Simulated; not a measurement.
Kinetic energies: the exact non-interacting value of the Kohn-Sham orbitals and orbital-free approximations, in hartree. Species: Li [He] 2s1; Yb2+ [Xe] 4f14; P [Ne] 3s2 3p3. Calculated with a radial shooting solver on a logarithmic mesh with Libxc functionals: non-relativistic Kohn-Sham, exchange-only B88, spin-polarised, spherical densities, point nucleus. Every spin shell is full or empty, so the densities are truly spherical. Functionals are evaluated on that one density, not self-consistently.

functional           Li     Yb2+        P
exact           7.42879  13391.7  340.711
Thomas-Fermi     6.6629    12737   315.57
von Weizsacker   7.2302   4966.1   210.90
TF + vW          13.893    17703   526.47
TF + vW/9        7.4663    13288   339.00
TF + vW/5        8.1090    13730   357.75
APBEK            7.4466    13389   341.78
revAPBEK         7.5106    13409   343.05
Thakkar          7.4700    13284   340.68
Pearson          7.1224    13265   335.26
LKT              11.707    15628   447.56
PG1              11.148    15135   427.40
Ernzerhof        7.6750    13319   341.21

Time and hardware: 3 timed runs behind this needed 0.12 to 0.47 s of wall time each, on one thread (processor not recorded).
